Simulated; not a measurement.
CH8N3OTa, SMILES `C[O][Ta](=[NH])([NH2])[NH2]`. The species carries charge 0 and has multiplicity 1. Ta: def2 effective core potential.

```xyz
14

C    -0.433   -0.567   -2.449
O    -0.366   -0.592   -1.058
Ta    0.145    0.216    0.585
N     0.947    1.788    0.425
N     1.453   -0.978    1.503
N    -1.496    0.544    1.673
H    -1.477   -0.609   -2.776
H     0.093   -1.432   -2.866
H     0.022    0.343   -2.852
H     1.388    2.666    0.209
H     2.347   -0.687    1.867
H     1.294   -1.952    1.719
H    -2.176   -0.161    1.919
H    -1.740    1.422    2.102
```

Problem. What are the harmonic wavenumbers in cm⁻¹ at PBE0-D4/def2-TZVP (finite differences of forces, unscaled)? (Best estimate.)

Solution. The calculation gave: 55, 70, 82, 182, 184, 193, 230, 238, 281, 376, 411, 438, 519, 538, 547, 572, 604, 657, 666, 985, 1180, 1182, 1211, 1476, 1491, 1491, 1548, 1551, 3014, 3084, 3088, 3581, 3583, 3683, 3683, 3689.

Problem. Is this a minimum?

Solution. Yes, all 36 modes are real.

Problem. Give the ideal-gas thermochemistry at 298.15 K and 1 bar (rigid rotor, harmonic oscillator; point group Cs, symmetry number 1).

Solution. Zero-point energy 277.3 kJ/mol; H(298) − E = 307.7 kJ/mol; entropy 426.3 J/(mol·K), of which translation 178.2, rotation 117.9, vibration 130.2; G(298) − E = 180.7 kJ/mol. Modes under 100 cm⁻¹ are hindered rotations or soft bends, so the harmonic entropy is rough.

Problem. Rotational constants (cm⁻¹)?

Solution. 0.09778, 0.05464, 0.05097.

Wall-clock times of runs on this molecule (14 atoms): PBE0-D4/def2-TZVP relaxation, 64 s; PBE0-D4/def2-TZVP vibrational analysis, 3.7 min. They ran on 4 threads of Intel Xeon 6975P-C. The hosts were shared with other jobs. The program was a development build.
